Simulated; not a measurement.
One geometry of C9H10O2Ru⁺, that is RuCp(CO)2Et with one electron fewer, several levels of theory.

```yaml
crystal:
  periodic: [false, false, false]
  atoms:
    - {symbol: Ru, position_ang: [0.578199, 0.407570, -0.215905]}
    - {symbol: C, position_ang: [-0.292173, -0.642427, 1.644400]}
    - {symbol: C, position_ang: [-0.700905, 0.727569, 1.665630]}
    - {symbol: C, position_ang: [0.489848, 1.541340, 1.778587]}
    - {symbol: C, position_ang: [1.617414, 0.668805, 1.810679]}
    - {symbol: C, position_ang: [1.135803, -0.692122, 1.718752]}
    - {symbol: H, position_ang: [-0.959056, -1.508243, 1.557305]}
    - {symbol: H, position_ang: [-1.733497, 1.094415, 1.636908]}
    - {symbol: H, position_ang: [0.517052, 2.635752, 1.838684]}
    - {symbol: H, position_ang: [2.667045, 0.973640, 1.898059]}
    - {symbol: H, position_ang: [1.751127, -1.599005, 1.739792]}
    - {symbol: C, position_ang: [2.070180, 0.162503, -1.279048]}
    - {symbol: O, position_ang: [3.038213, 0.020491, -1.915701]}
    - {symbol: C, position_ang: [-0.070942, 1.685843, -1.383156]}
    - {symbol: O, position_ang: [-0.481498, 2.515130, -2.095364]}
    - {symbol: C, position_ang: [-0.430867, -1.092512, -1.390193]}
    - {symbol: C, position_ang: [-1.949341, -0.961541, -1.403054]}
    - {symbol: H, position_ang: [-0.113907, -2.056541, -0.939388]}
    - {symbol: H, position_ang: [-0.042208, -1.086019, -2.427234]}
    - {symbol: H, position_ang: [-2.418890, -1.809568, -1.952501]}
    - {symbol: H, position_ang: [-2.388200, -0.955552, -0.383577]}
    - {symbol: H, position_ang: [-2.283395, -0.029538, -1.903695]}
basis:
  gaussian: {orbitals: def2-TZVP, fitting: {mean_field: def2-universal-jkfit}, initial_orbitals: start.molden}
total_charge: 1
magnetization: {spin_polarized: true, initial_magnetization: 1}
hamiltonian: {xc: hf}
scf: {omitted_lower_state_checks: [starts]}
output: {orbitals: {seedname: orbitals}}
```

The file start.molden holds the orbitals of an earlier run on this structure, at another level or in another basis.

```sh
$ dft run in.yaml --threads 2 --pin off --events-out ev --progress --plain --max-ram 32768MiB --backend cuda --devices 0, --max-vram 18GiB
```

It prints (some lines left out):

```
Functional definition: HF
1264 factors; integrals over basis functions are off by at most 1.0e0 eV
mean field evaluation 1: about -16062.8684 eV, gradient 2.7e1 eV
mean field evaluation 2: about -16065.1454 eV, gradient 2.3e0 eV
mean field evaluation 4: about -16065.4188 eV, gradient 2.6e-1 eV
mean field evaluation 8: about -16065.4221 eV, gradient 2.5e-5 eV
mean field -16065.42208217 eV, -590.3933719854 hartree, gradient 1.5e-5 eV, S^2 0.873771; 0 other end points of the search recorded, 0 dependent functions left out
reference -16065.42208217 eV, -590.3933719854 hartree; 48, 47 occupied and 393, 394 virtual orbitals, 1264 factors
Total energy: -16065.42208217 eV, -590.3933719854 hartree
Checks for a lower state left out: starts
```

Run time 7 s (2 threads of AMD EPYC 7R13 on a shared host and a share (18 GiB) of an NVIDIA H100 80GB HBM3), peak host memory 0.84 GiB.

The first input with `gaussian: {orbitals: def2-SVP, initial_orbitals: start.molden}`, `hamiltonian: {xc: {name: LC-wPBE, parameters: {omega: 0.2/bohr}}}` (abridged; 12 s):

```
Functional definition: LC-wPBE
mean field -16145.50417304 eV, -593.3363345434 hartree, gradient 8.1e-6 eV, S^2 0.755284
Total energy: -16145.50417308 eV, -593.3363345449 hartree
Checks for a lower state left out: starts
```

The first input with `hamiltonian: {xc: r2scan, dispersion: d4}` (abridged; 12 s):

```
Functional definition: r2SCAN
mean field -16166.34904376 eV, -594.1023694131 hartree, gradient 1.6e-5 eV, S^2 0.756314
Total energy: -16166.54247848 eV, -594.1094780080 hartree
Checks for a lower state left out: starts
```

As the first input, with `gaussian: {orbitals: def2-SVP, initial_orbitals: start.molden}`, `hamiltonian: {xc: {name: LC-wPBE, parameters: {omega: 0.1/bohr}}}` (abridged; 10 s):

```
Functional definition: LC-wPBE
mean field -16143.98040188 eV, -593.2803369861 hartree, gradient 1.6e-5 eV, S^2 0.752324
Total energy: -16143.98040207 eV, -593.2803369933 hartree
Checks for a lower state left out: starts
```

As the first input, with `gaussian: {orbitals: def2-SVP, initial_orbitals: start.molden}`, `hamiltonian: {xc: {name: LC-wPBE, parameters: {omega: 0.3/bohr}}}` (abridged; 15 s):

```
Functional definition: LC-wPBE
mean field -16146.56741875 eV, -593.3754081025 hartree, gradient 8.0e-6 eV, S^2 0.758952
Total energy: -16146.56741876 eV, -593.3754081031 hartree
Checks for a lower state left out: starts
```

As the first input, with `hamiltonian: {xc: pbe, dispersion: d4}` (abridged; 7.5 s):

```
Functional definition: PBE
mean field -16157.05564742 eV, -593.7608433970 hartree, gradient 1.3e-5 eV, S^2 0.751865
Total energy: -16157.75655132 eV, -593.7866011404 hartree
Checks for a lower state left out: starts
```

The first input with `gaussian: {orbitals: def2-SVP, initial_orbitals: start.molden}`, `hamiltonian: {xc: {name: LC-wPBE, parameters: {omega: 0.15/bohr}}}` (abridged; 13 s):

```
Functional definition: LC-wPBE
mean field -16144.75611293 eV, -593.3088438416 hartree, gradient 5.6e-6 eV, S^2 0.753471
Total energy: -16144.75611301 eV, -593.3088438445 hartree
Checks for a lower state left out: starts
```

Geometry: PBE-D4/def2-SVP, that of the neutral singlet.

In the def2 sets Ru takes a core potential; there is no spin–orbit coupling. Single mean-field runs in def2-TZVP are fitted with def2-universal-jkfit. At HF/def2-TZVP the charge 1 doublet is spin-contaminated (final ⟨S²⟩ up to 0.87, 0.75 for a pure state).
